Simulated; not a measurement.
Basis sets compared for the cluster TaC8⁺. The state is a singlet with charge 1. Geometry PBE-D4/def2-SVP. The program on 4 threads of Arm Neoverse V1 on a shared host; times are rough, and most runs start from earlier orbitals.

Cartesian coordinates in Å:
```
Ta 0.288 0.484 -2.873
C 1.254 0.006 -1.252
C -0.598 -0.220 1.755
C 1.190 -0.443 1.213
C -1.571 0.361 -0.401
C -1.518 0.118 0.850
C -1.137 0.519 -1.665
C 1.581 -0.285 -0.013
C 0.510 -0.539 2.386
```

In the def2 sets Ta takes a core potential; there is no spin–orbit coupling. The restricted singlet is unstable towards broken spin symmetry in Hartree–Fock (as tested in another run); at PBE-D4/def2-SVP, PBE-D4/def2-TZVP, PBE0-D4/def2-SVP, PBE0-D4/def2-TZVP this wasn't settled. No other spin state of charge 1 was run. The structure comes from a short search, and lower isomers may exist.

```csv
level,functions,energy (Eh),HOMO (eV),LUMO (eV),wall time
PBE-D4/def2-SVP,144,-360.6497,-9.53,-9.22,2 s
PBE0-D4/def2-SVP,144,-360.5643,-10.37,-8.22,2.9 s
```

(1) Estimate the rows for PBE-D4/def2-TZVP (with forces), PBE0-D4/def2-TZVP.

Answers

(1) 
| level | functions | energy (Eh) | HOMO (eV) | LUMO (eV) | wall time |
| --- | --- | --- | --- | --- | --- |
| PBE-D4/def2-TZVP (with forces) | 288 | -360.9834 | -9.48 | -9.20 | 5.5 s |
| PBE0-D4/def2-TZVP | 288 | -360.9001 | -10.29 | -8.18 | 9.5 s |
